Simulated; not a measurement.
Reaction (formal exchange of groups at a Ga–Si bond): `B/C=C\O[SiH2][GaH2]` + CH₃SH → `S[CH2][GaH2]` + `B/C=C/O[SiH3]`

Isolated molecules relaxed with PBE0-D4/def2-TZVP; ΔE leaves out vibrations. CCSD(T)/CBS is the MP2 limit (def2-TZVPP, def2-QZVPP) plus CCSD(T) − MP2 in def2-TZVPP, frozen cores. This one scheme is used for every species. Double bonds are as drawn, so ΔE can hold a change between cis and trans. Functionals use def2-TZVPP. B3LYP here is the variant with VWN-RPA as its local correlation; programs differ in this. For Ga outer-core shells are correlated without core-valence functions, which leaves a few kJ/mol of doubt a bond. Scalar relativity is left out up to krypton. One conformer a species, not always the lowest. Close contacts that the SMILES don't draw, and that count in the energies: Ga···S 2.62 Å in `S[CH2][GaH2]`.

`B/C=C\O[SiH2][GaH2]`:

```xyz
14

B    -2.059   -0.946    2.091
C    -1.982   -0.447    0.658
C    -0.848   -0.061    0.039
O     0.357   -0.087    0.603
Si    1.774    0.565   -0.007
Ga    1.922    0.541   -2.426
H    -3.113   -1.273    2.557
H    -1.077   -1.018    2.770
H    -2.868   -0.372    0.033
H    -0.861    0.293   -0.996
H     1.900    1.959    0.505
H     2.852   -0.246    0.615
H     3.271    0.996   -3.090
H     0.733    0.096   -3.352
```

CH₃SH:

Cartesian coordinates in Å:
```
C -0.231 -0.200 0.384
S 0.994 0.851 -0.425
H -1.247 0.110 0.142
H -0.077 -0.076 1.456
H -0.087 -1.250 0.132
H 0.648 0.565 -1.690
```

`S[CH2][GaH2]`:

Z-matrix (Å, degrees):
```
C
Ga 1 1.974
S 1 1.841 2 86.7
H 1 1.086 2 123.6 3 -112.7
H 1 1.089 2 115.8 3 105.7
H 2 1.566 1 117.0 3 84.2
H 2 1.562 1 117.8 3 -90.7
H 3 1.343 1 97.2 2 -79.3
```

`B/C=C/O[SiH3]`:

Cartesian coordinates in Å:
```
B -0.573 -2.427 -0.913
C -0.085 -1.529 0.202
C -0.029 -0.204 -0.022
O 0.385 0.683 0.886
Si 0.468 2.333 0.643
H -0.649 -3.614 -0.785
H -0.894 -1.933 -1.960
H 0.226 -1.881 1.183
H -0.330 0.202 -0.989
H 1.383 2.624 -0.489
H -0.885 2.859 0.334
H 0.985 2.887 1.910
```

CCSD(T)/CBS gives -11.3 kJ/mol.

(1) Another level gave -6.6 kJ/mol. Which?
A. SCS-MP2/def2-TZVPP
B. CCSD/def2-TZVPP
C. B3LYP-D4/def2-TZVPP
D. MP2/def2-TZVPP

Largest T1 diagnostic among the species: 0.014.

## Answers

(1) B. CCSD/def2-TZVPP -6.6, SCS-MP2/def2-TZVPP -14.4, B3LYP-D4 1.6, MP2/def2-TZVPP -19.2 kJ/mol.

In def2-TZVPP, CCSD(T) changes the Hartree–Fock value by −14.6 kJ/mol (the triples alone add −3.7 kJ/mol) and MP2 changes it by −23.5 kJ/mol.

CCSD(T)/CBS has its own doubt, a few kJ/mol and more with outer-core shells, so smaller differences from it don't rank the levels.

Wall times of runs on species here (6 to 14 atoms): PBE0-D4/def2-TZVPP single point (4 runs), 0.35 to 3.4 s each on 2 to 4 threads, plus one NVIDIA H100 GPU for one of the runs; CCSD(T)/def2-QZVPP single point, 14 s on 4 threads; PBE0-D4/def2-TZVP relaxation (4 runs), 2.7 s to 2.4 min each on 2 to 4 threads, plus one NVIDIA H100 GPU for one of the runs; PBE0-D4/def2-TZVP vibrational analysis (3 runs), 7.5 s to 2.1 min each on 2 to 4 threads, plus one NVIDIA H100 GPU for one of the runs. They ran on various AMD EPYC, Arm Neoverse and Intel Xeon processors. The hosts and some GPUs were shared with other jobs. The program was a development build.
